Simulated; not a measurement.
Energy profile

The step: C₂H₈GaN ([CH3][Ga]([CH3])[NH2]) → C₂H₅Ga ([CH2][Ga][CH3]) + NH₃ (still joined by a long Ga–N bond); bonds formed: N2–H4; bonds broken: C3–H4; bonds weakened to dative contacts: Ga1–N2 (atoms numbered as in the saddle structure below).

Ga1  (-0.315, -0.316, -0.193)
N2  (1.113, 0.576, 0.998)
C3  (1.142, -1.440, -0.606)
H4  (1.655, -0.273, 0.225)
C5  (-1.949, 0.727, -0.434)
H6  (1.162, 0.486, 2.006)
H7  (1.409, 1.514, 0.751)
H8  (1.354, -2.133, 0.218)
H9  (1.226, -1.957, -1.560)
H10  (-2.636, 0.249, -1.133)
H11  (-1.709, 1.727, -0.802)
H12  (-2.452, 0.840, 0.529)
(Å)

Electronic energies by CCSD(T) at an estimated basis limit (MP2 extrapolated from triple and quadruple zeta, plus CCSD(T) − MP2 in triple zeta), on PBE0-D4/def2-TZVP structures; C$_{2}$H$_{8}$GaN, closed shell; no counterpoise correction. Basis: def2-TZVPP and def2-QZVPP; cores frozen in the correlated methods. Filled d shells of the heavier atoms are correlated. The def2 sets are not built for correlating such inner shells, so the correlated values are less sure here. Extrapolation: Hartree–Fock as exp(−7.88 √X), correlation as X^−2.97.

Q: Give the profile in kJ/mol, counted from the start structure. (Judge from chemistry; the value comes from the calculation.)

A: By the calculation:
```json
{"point": "start structure", "kJ/mol": "0.0"}
{"point": "saddle", "kJ/mol": "283.5"}
{"point": "end structure", "kJ/mol": "192.4"}
{"point": "separated: C$_{2}$H$_{5}$Ga (linked as [CH2][Ga][CH3]; Ga1, C3, C5, H8, H9, H10, H11, H12; singlet) + NH$_{3}$ (N2, H4, H6, H7; singlet)", "kJ/mol": "284.5"}
```

No T1 diagnostic of these runs exceeds 0.015. The restricted Hartree–Fock reference is unstable towards an unrestricted one at one or more of these structures.

For scale, one of the runs: CCSD(T)/def2-TZVPP, 253 basis functions, launched by `dft run in.yaml --threads 8 --pin off --events-out ev --progress --plain --max-ram 19148MiB`. The run took 120 s on 8 CPU threads of an Arm Neoverse V1 (shared host), with 5.7 GiB of host memory at its peak.
